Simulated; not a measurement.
Computed with an electronic-structure code on PBE0-D4/def2-TZVP structures; ΔE is electronic, products minus reactants. CCSD(T)/CBS is the MP2 limit (def2-TZVPP, def2-QZVPP) plus CCSD(T) − MP2 in def2-TZVPP, frozen cores. This one scheme is used for every species. DFT in def2-TZVPP. For Mg outer-core shells are correlated without core-valence functions, which leaves a few kJ/mol of doubt a bond. One conformer a species, not always the lowest.

`C[CH](C)[Mg][Cl]` + H₂O → `[OH][Mg][Cl]` + propane  (formal hydrolysis of a Mg–C bond)

```tsv
level	ΔE (eV)
B2PLYP	-1.69
r2SCAN	-1.71
```

What does CCSD(T)/CBS give? (Estimate.)

The program gave: -1.62 eV. The listed levels differ from it by -0.07, -0.09 eV.

Largest T1 diagnostic among the species: 0.009.

At CCSD(T), def2-SVP lies −0.16 eV from the extrapolated value and def2-TZVPP +0.02 eV. Leaving LDA and LC-ωPBE aside and taking each functional with its dispersion term where it has one, the values, not all of them listed here, spread over 0.25 eV, from BHLYP-D4 to revPBE-D4. LDA lies +0.04 eV from PBE without D4.

CCSD(T)/CBS has its own doubt, a few kJ/mol and more with outer-core shells, so smaller differences from it don't rank the levels.

Wall times of runs on species here (3 to 12 atoms): revPBE-D4/def2-TZVPP single point (4 runs), 0.2 to 2 s each; PBE0-D4/def2-TZVP vibrational analysis (4 runs), 0.8 s to 3.1 min each. They ran on 2 to 4 threads of Arm Neoverse V1 or Arm Neoverse V2 (where recorded). Some hosts were shared, so the times are rough. The program was a development build.
